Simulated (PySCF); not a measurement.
H4P, SMILES [PH4+], charge +1. Atoms are numbered in the order given.

```xyz
5

P      0.0000     0.0000     0.0000
H      0.8071    -0.8071    -0.8071
H     -0.8071    -0.8071     0.8071
H     -0.8071     0.8071    -0.8071
H      0.8071     0.8071     0.8071
```
Charge +1, spin multiplicity 1.

Geometry: B3LYP-D3(BJ)/def2-TZVPD. The isomer is the one that the SMILES or the coordinates give; other isomers of the formula were not compared.

Calculation: CAM-B3LYP/def2-TZVPD run with PySCF.

Mulliken values depend strongly on the basis, most of all with diffuse functions as here. ESP charges are fitted to the potential on shells at 1.4 to 2.0 van der Waals radii. Atomic charges (e):

```csv
atom,meta-Löwdin,ESP fit,Mulliken,IAO
P1,(withheld),0.17,0.08,0.68
H2,(withheld),0.21,0.23,0.08
H3,(withheld),0.21,0.23,0.08
H4,(withheld),0.21,0.23,0.08
H5,(withheld),0.21,0.23,0.08
```

Question: Fill in the missing entries. (An estimate is asked for; the answer gives what the named calculation found.)

Answer: 
- P1, meta-Löwdin: 0.60
- H2, meta-Löwdin: 0.10
- H3, meta-Löwdin: 0.10
- H4, meta-Löwdin: 0.10
- H5, meta-Löwdin: 0.10
